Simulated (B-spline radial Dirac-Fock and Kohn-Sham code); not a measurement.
Method: ΔSCF Dirac-Fock with Breit, self-energy and vacuum polarisation, finite nucleus, configuration average. Computed with a radial B-spline solver. Free neutral atoms.

Problem. Order these X-ray lines by photon energy, lowest first.
A. Pd Kβ2'
B. Ra Lβ3
C. Fm Lγ5
D. Au Lβ5
E. Bi Lβ3
F. Lr Lβ5

Solution. D (11916.6 eV), E (13210.5 eV), B (15446.9 eV), F (22195.5 eV), A (24295.7 eV), C (24682.5 eV).
